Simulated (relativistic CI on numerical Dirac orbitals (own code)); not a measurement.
# What each ingredient does to the levels of Mt39+

Base calculation: Dirac-Coulomb-Breit CI, KLI orbitals optimised for each configuration, model QED (radiative potential, 1s self-energy scaled to tabulated hydrogen-like ionisation energies), unscaled Slater integrals.

Configuration list (outside the closed core [Kr] 4d10 4f14): 5s2 5p6 5d2, 5s2 5p6 5d 5f, 5s2 5p5 5d3, 5s2 5p6 5d 5g, 5s2 5p6 5d 6s, 5s2 5p5 5d2 5f, 5s 5p6 5d3, 5s2 5p6 5f 6s, 5s2 5p6 5d 6p, 5s2 5p5 5d2 5g, 5s 5p6 5d2 5f, 5s2 5p6 5f 5g, 5s2 5p6 6s 6p, 5s2 5p6 5d 6d, 5s2 5p5 5d2 6s, 5s 5p6 5d2 5g, 5s2 5p6 5g 6p, 5s2 5p6 5d 6f, 5s2 5p5 5d2 6p, 5s2 5p6 5d 7s, 5s2 5p6 5f2, 5s2 5p5 5f3, 5s2 5p6 5g2, 5s2 5p5 5f 5g2, 5s2 5p6 6s2, 5s2 5p5 5f 6s2, 5p6 5d4, 5p5 5d5, 5p5 5d4 5f, 5s2 5p6 5f 6p, 5s2 5p5 5f2 6p, 5s2 5p6 5g 6s, 5s2 5p5 5f 5g 6s, 5s2 5p6 6p2, 5s2 5p5 5f 6p2. Double excitations out of closed p, d and f shells are left out; levels of such configurations are missing from the list, as are those of other unlisted configurations, and high levels can miss mixing partners. These lack a partner that the ground configuration has and come out too high: 5s2 5p5 5d2 5g, 5s 5p6 5d2 5f, 5s2 5p5 5d2 6s, 5s 5p6 5d2 5g, 5s2 5p5 5d2 6p.

The lowest level and the first level of each name with at least 55 % of one term (blank where a level has no safe partner in the second run):

```tsv
Level	Base (cm⁻¹)	Shift (cm⁻¹)
5s2 5p6 5d2 3F_2	0	0
5s2 5p6 5d2 3P_0	58403	-8
5s2 5p6 5d2 3F_3	271182	-23
5s2 5p6 5d2 3P_1	305909	-24
5s2 5p6 5d2 1G_4	307392	-24
5s2 5p6 5d2 3F_4	563231	-46
5s2 5p6 5d2 1S_0	646967	-53
5s2 5p5 5d3 3P°_1	1832391	-1441
5s2 5p5 5d3 3I°_7	1838566	-1444
5s2 5p6 5d 5f 3H°_4	1855723	-1330
```

At this charge energies of transitions that change n are usually good to better than 1 %, and those within a shell (Δn = 0) to a few per cent. Terms inside the open d or f shell come out 10 to 20 % too wide with unscaled integrals.

(1) One thing was changed in a second run, which moved the levels as shown. Which?
A. Breit term removed
B. QED terms removed
C. configuration mixing switched off
D. one mean potential for all configurations

## Answers

(1) D. One mean potential for all configurations. One potential for all configurations removes the relaxation of the orbitals, which moves whole configurations and changes the integrals a little.

LS names give the leading component of a level, which can be under half, so a name can repeat, a term be missing and a line seem to break the LS rules.

Time and hardware: of two timed runs behind this, the shorter took 6.2 s of wall time and the longer 9.6 s, on one thread of Intel Xeon 6975P-C (Granite Rapids). The hosts were shared with other jobs, which can slow a run.
